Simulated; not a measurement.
`[CH3][Ta]([F])([F])=[S]` + H₂O → `[CH3][Ta]([OH])([F])=[S]` + H–F at 600 K and 1 bar (formal hydrolysis of a Ta–F bond).

Program: an electronic-structure code. Geometries: PBE0-D4/def2-TZVP. ΔE: electronic, gas phase. CBS: MP2 limit from def2 TZ/QZ plus the TZ coupled-cluster correction, frozen cores. This one scheme is used for every species. def2 core potentials past Kr. For Ta outer-core shells are correlated without core-valence functions, which leaves a few kJ/mol of doubt a bond. One conformer a species, not always the lowest.

```csv
species,CCSD(T)/CBS energy (Eh),H − E (kJ/mol),S (J/(mol·K))
`[CH3][Ta]([F])([F])=[S]`,-694.30024,167.0,455.4
H₂O,-76.37941,76.8,212.8
`[CH3][Ta]([OH])([F])=[S]`,-670.27620,201.6,470.7
H–F,-100.39570,42.3,194.0
```

H − E and S are ideal-gas, rigid-rotor, harmonic terms from PBE0-D4/def2-TZVP, for one conformer and one mirror image of each species. 1 Eh = 2625.50 kJ/mol, R = 8.31446 J/(mol·K).

Task: By hand: ΔE, ΔH, ΔS and ΔG.

Result: ΔE = (-670.27620) + (-100.39570) − (-694.30024) − (-76.37941) = 0.00775 Eh = 20.3 kJ/mol. Δ(H − E) = 201.6 + 42.3 − 167.0 − 76.8 = 0.1, so ΔH = 20.4 kJ/mol. ΔS = 470.7 + 194.0 − 455.4 − 212.8 = -3.5 J/(mol·K). ΔG = 20.4 − 600 × (-3.5)/1000 = 22.5 kJ/mol.

Task: By hand: the equilibrium constant, and the temperature at which ΔG would vanish if ΔH and ΔS stayed fixed.

Result: log₁₀ K = −ΔG/(RT ln 10) = -2.0. ΔH and −TΔS have one sign here, so there is no such temperature. One of them is within its doubt of zero, so this could turn.

The number of gas molecules stays the same, so ΔS is small and ΔH decides. A doubt of 5 kJ/mol in ΔE shifts log₁₀ K by 0.4 here. Other conformers and mirror images would add mixing entropy, several J/(mol·K) or more a flexible species. These are equilibria of isolated gas molecules and say nothing of rates. Largest T1 diagnostic: 0.020 (customary marks: 0.02 for closed shells, 0.045 for open ones).

Wall-clock times of runs on species here (2 to 9 atoms): PBE0-D4/def2-TZVP relaxation (4 runs), 0.76 to 43 s each; PBE0-D4/def2-TZVP vibrational analysis (4 runs), 0.8 s to 16 min each. They ran on 2 to 4 threads of Arm Neoverse V2 (where recorded). Some hosts were shared, so the times are rough. The program was a development build.
